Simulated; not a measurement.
C4H8BN (`B/C(=C\C)N=C`), relaxed with RKS PBE-D4/def2-SVP in the Gaussian-basis code of the program from a rough embedded geometry. The force threshold is 0.03 eV/Å; the program also tests the step.

Charge 0, multiplicity 1.

Start:

```xyz
14

B    -0.141   -0.683    1.243
C    -0.236   -0.087   -0.202
C     0.790    0.581   -0.685
C     2.088    0.940    0.002
N    -1.365   -0.275   -1.085
C    -2.558   -0.708   -0.739
H     0.734   -0.529    1.954
H    -1.052   -1.409    1.607
H     0.714    1.046   -1.676
H     2.576   -0.048    0.333
H     1.853    1.477    0.997
H     2.758    1.511   -0.585
H    -2.830   -1.011    0.298
H    -3.333   -0.806   -1.461
```

```json
{"step": "1", "energy (eV)": "-6428.9999", "largest force (eV/Å)": "3.626", "largest move (Å)": "0.000"}
{"step": "2", "energy (eV)": "-6429.4196", "largest force (eV/Å)": "1.090", "largest move (Å)": "0.128"}
{"step": "3", "energy (eV)": "-6429.4701", "largest force (eV/Å)": "0.578", "largest move (Å)": "0.079"}
{"step": "4", "energy (eV)": "-6429.4964", "largest force (eV/Å)": "0.389", "largest move (Å)": "0.093"}
{"step": "5", "energy (eV)": "-6429.5163", "largest force (eV/Å)": "0.191", "largest move (Å)": "0.113"}
{"step": "6", "energy (eV)": "-6429.5305", "largest force (eV/Å)": "0.162", "largest move (Å)": "0.176"}
{"step": "7", "energy (eV)": "-6429.5361", "largest force (eV/Å)": "0.335", "largest move (Å)": "0.099"}
{"step": "8", "energy (eV)": "-6429.5756", "largest force (eV/Å)": "0.162", "largest move (Å)": "0.200"}
{"step": "9", "energy (eV)": "-6429.5952", "largest force (eV/Å)": "0.170", "largest move (Å)": "0.200"}
{"step": "10 (rejected)", "energy (eV)": "-6429.5775", "largest force (eV/Å)": "0.267", "largest move (Å)": "0.166"}
{"step": "11", "energy (eV)": "-6429.6027", "largest force (eV/Å)": "0.043", "largest move (Å)": "0.083"}
{"step": "12 (rejected)", "energy (eV)": "-6429.6019", "largest force (eV/Å)": "0.144", "largest move (Å)": "0.100"}
{"step": "13", "energy (eV)": "-6429.6038", "largest force (eV/Å)": "0.100", "largest move (Å)": "0.050"}
{"step": "14", "energy (eV)": "-6429.6058", "largest force (eV/Å)": "0.070", "largest move (Å)": "0.049"}
{"step": "15 (rejected)", "energy (eV)": "-6429.6049", "largest force (eV/Å)": "0.125", "largest move (Å)": "0.061"}
{"step": "16", "energy (eV)": "-6429.6073", "largest force (eV/Å)": "0.029", "largest move (Å)": "0.030"}
```

End:

```xyz
14

B    -0.287   -0.726    1.312
C    -0.241   -0.231   -0.153
C     0.857    0.414   -0.683
C     2.059    0.935    0.019
N    -1.251   -0.542   -1.105
C    -2.477   -0.579   -0.742
H     0.566   -0.405    2.115
H    -1.158   -1.496    1.673
H     0.824    0.576   -1.779
H     2.979    0.454   -0.387
H     2.029    0.780    1.113
H     2.181    2.022   -0.188
H    -2.832   -0.359    0.295
H    -3.250   -0.840   -1.491
```

Hardware: 4 threads of a server CPU on a shared host. Wall time 13 s, peak host memory 0.19 GiB.

Hardware used for the timed run behind this: 4 threads of Intel Xeon Platinum 8559C. The machine was shared, and the program was a development build.
